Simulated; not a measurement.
Two structures of C$_{3}$H$_{13}$NSi, closed shell, reached by relaxing down either side of one saddle point (PBE0-D4/def2-TZVP). Energies are electronic, without zero-point energy. Computed with an electronic-structure code (basis: def2-TZVPP and def2-QZVPP); correlated methods freeze the cores. Extrapolation: Hartree–Fock as exp(−7.88 √X), correlation as X^−2.97. First:

Si1  (-0.394, 0.153, -0.560)
C2  (0.275, -1.594, -0.529)
C3  (-1.620, 0.372, -1.962)
C4  (-1.179, 0.582, 1.083)
H5  (0.746, 1.095, -0.804)
H6  (3.324, -0.152, 1.647)
N7  (2.437, 0.324, 1.758)
H8  (0.783, -1.847, -1.463)
H9  (-0.533, -2.316, -0.380)
H10  (0.986, -1.703, 0.294)
H11  (-1.997, 1.397, -2.001)
H12  (-1.160, 0.146, -2.927)
H13  (-2.477, -0.296, -1.835)
H14  (-0.451, 0.447, 1.887)
H15  (-1.532, 1.616, 1.102)
H16  (-2.034, -0.069, 1.286)
H17  (2.554, 1.002, 2.501)
H18  (2.270, 0.844, 0.904)
(Å)

Second:

```xyz
18
angstrom
Si -0.0467 1.4867 -0.0082
C 0.4522 -2.7137 0.0945
C -0.4644 0.8431 -1.7091
C -1.2230 0.8693 1.3021
H -0.1551 2.9818 -0.0490
H 0.9061 -1.7321 0.2351
N 1.5369 0.9181 0.3961
H 0.9095 -3.2107 -0.7613
H -0.6177 -2.6025 -0.0851
H 0.6046 -3.3211 0.9869
H -1.4548 1.1865 -2.0191
H 0.2536 1.1991 -2.4531
H -0.4568 -0.2494 -1.7258
H -0.9443 1.2438 2.2909
H -2.2415 1.2098 1.0980
H -1.2253 -0.2226 1.3412
H 1.8813 1.0636 1.3327
H 2.2851 1.0504 -0.2671
```

Task: Which bonds change from the first to the second?

Result: C₃H₁₀Si (C[SiH](C)C) + NH₃ → C₂H₉NSi (C[SiH](C)N) + CH₄; bonds formed: Si1–N7, C2–H6; bonds broken: Si1–C2, H6–N7.

Task: Give the saddle point's structure and its height above each. (To be estimated.)

Result: The calculation gives: 2.386 eV above the first and 2.928 eV above the second (CCSD(T) at an estimated basis limit (MP2 extrapolated from triple and quadruple zeta, plus CCSD(T) − MP2 in triple zeta)).
```
18
angstrom
Si -0.0982 0.7007 -0.0304
C 0.2972 -1.6926 0.0705
C -0.5184 0.4531 -1.8374
C -1.3180 0.4582 1.3688
H 0.0060 2.2232 -0.0200
H 1.3951 -0.5911 0.4047
N 1.7178 0.5048 0.4557
H 0.8562 -2.1892 -0.7347
H -0.7603 -1.8591 -0.1505
H 0.4970 -2.2534 0.9953
H -1.2236 1.2279 -2.1515
H 0.3872 0.5872 -2.4387
H -0.9264 -0.5314 -2.0623
H -0.7770 0.4035 2.3193
H -1.9941 1.3146 1.4282
H -1.8952 -0.4610 1.2718
H 1.9708 0.8955 1.3571
H 2.3838 0.8091 -0.2458
```

T1 diagnostic: at most 0.010.

For scale, one of the runs: CCSD(T)/def2-TZVPP, 348 basis functions, launched by `dft run in.yaml --threads 4 --pin off --events-out ev --progress --plain --max-ram 46080MiB --backend cuda --devices 0, --max-vram 37GiB`. Hardware: 4 CPU threads of an AMD EPYC 7R13 and a share of one NVIDIA H100, shared host. Wall time 6.5 s; peak host memory 0.89 GiB.
